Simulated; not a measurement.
Reactions of CH$_{7}$NOSi$_{2}$, SMILES `N=C(O)[SiH2][SiH3]`.

Calculated with an electronic-structure code (gas phase, PBE0-D4/def2-TZVP geometries, no zero-point term in ΔE). CCSD(T)/CBS adds triple-zeta CCSD(T) − MP2 to the extrapolated MP2 energy (def2 sets, frozen cores). This one scheme is used for every species. For Ge outer-core shells are correlated without core-valence functions, which leaves a few kJ/mol of doubt a bond. Scalar relativity is left out up to krypton. One conformer a species, not always the lowest.

(1) Order these by ΔE at CCSD(T)/CBS, lowest first. (An estimate is asked.)
A. `N=C(O)[SiH2][SiH3]` + `[Cl][GeH]([Cl])[Cl]` → `[SiH3][Ge]([Cl])([Cl])[Cl]` + `N=C(O)[SiH3]`
B. `N=C(O)[SiH2][SiH3]` + `N[SiH2]F` → `F[SiH2]N[SiH2][SiH3]` + `N=CO`
C. `N=C(O)[SiH2][SiH3]` + CH₃SH → `CS[SiH2][SiH3]` + `N=CO`
D. `N=C(O)[SiH2][SiH3]` + H–F → `N=C(O)F` + disilane
E. `N=C(O)[SiH2][SiH3]` + `O=C(O)O` → `O=C(O)O[SiH2][SiH3]` + `N=CO`
F. `N=C(O)[SiH2][SiH3]` + `O[SiH2]N[SiH3]` → `[SiH3]N[SiH2]O[SiH3]` + `N=C(O)[SiH3]`

Largest T1 diagnostic: 0.015, for `O=C(O)O[SiH2][SiH3]`.

Answers

(1) F (-1.05 eV), E (-0.92 eV), C (-0.69 eV), B (-0.59 eV), A (-0.27 eV), D (+0.42 eV).

Wall times of runs on species here: PBE0-D4/def2-TZVP vibrational analysis (10 runs), 1.2 s to 3 min each. They ran on 2 to 4 threads of Arm Neoverse V2 or Intel Xeon 6975P-C (where recorded). Some shared hosts; development build.
